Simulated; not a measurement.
**CH5SiTe+: structure from calculated spectroscopic constants**

These gas-phase data were calculated for one isomer of CH5SiTe+ at PBE0-D3(BJ)/def2-SVP (harmonic, unscaled wavenumbers; equilibrium rotational constants with average atomic masses):

| Quantity | Value |
| --- | --- |
| rotational constants | 12.27, 2.601, 2.298 GHz |
| all wavenumbers above 1500 cm⁻¹ | 3245, 3141, 2354, 2308, 2157 |

Candidates:

(1) `C1[SiH2][TeH+]1`, a singlet
(2) `C[Te+]=[SiH2]`, a singlet

Problem. Which structure fits?

Solution. Candidate (1). 2 modes lie between 2750 and 3290 cm⁻¹, one for each C–H bond, while (2) has 3.

The same quantities for all candidates:

```
     rotational constants (GHz)   wavenumbers above 1500 cm⁻¹  E above the lowest, PBE0-D3(BJ)/def2-SVP (kcal/mol)
(1)         12.27, 2.601, 2.298  3245, 3141, 2354, 2308, 2157                                                  2.5
(2)         7.528, 3.193, 2.275  3237, 3232, 3091, 2334, 2279                                                  0.0
```

Harmonic stretches to hydrogen usually lie a few per cent above observed fundamentals. Each candidate is one conformer. Atoms past krypton carry core potentials. Programs: an electronic-structure code.

Cost: 4 timed runs behind this (inputs of 8 atoms) took 14 to 87 s of wall time each, on 2 threads of Intel Xeon at 2.7 GHz. Launch command: `dft run input.yaml --threads 2 --pin off --max-ram 4350MiB --events-out events.jsonl --progress --plain --runs-dir runs`. The hosts were shared with other jobs. The program was a development build.
